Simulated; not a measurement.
Question: Po63+, 21 electrons, occupied as [Ar] 3d3 (the NIST ground configuration). Method: scalar-relativistic Kohn-Sham, LDA (Slater exchange, VWN5 correlation), spin-polarised, spherical densities, finite nucleus; open shells are filled with parallel spins first (spin-orbit coupling, left out, can overturn this in heavy ions); Fermi nuclear charge, rms radius 5.5628 fm; computed with a radial shooting solver on a logarithmic mesh with Libxc functionals. Some entries of the table are withheld. Estimate them.

orbital,occ.,eigenvalue (hartree),r(max) (bohr)
1s up,1,-3595.872,0.009489
1s down,1,-3595.850,0.009489
2s up,1,-787.0847,0.05515
2s down,1,-786.3981,0.05513
2p up,3,-697.3181,(1)
2p down,3,-696.7424,(2)
3s up,1,(3),0.1513
3s down,1,(4),0.1513
3p up,3,-274.6778,0.1505
3p down,3,-273.8925,0.1506
3d up,3,-252.8353,(5)
3d down,0,-251.8586,(6)

Answer: 
(1) 2p up r(max) (bohr): 0.04607
(2) 2p down r(max) (bohr): 0.04605
(3) 3s up eigenvalue (hartree): -300.6760
(4) 3s down eigenvalue (hartree): -299.8840
(5) 3d up r(max) (bohr): 0.1205
(6) 3d down r(max) (bohr): 0.1206

Time and hardware: the calculation behind this took 0.11 s on one thread (processor not recorded).
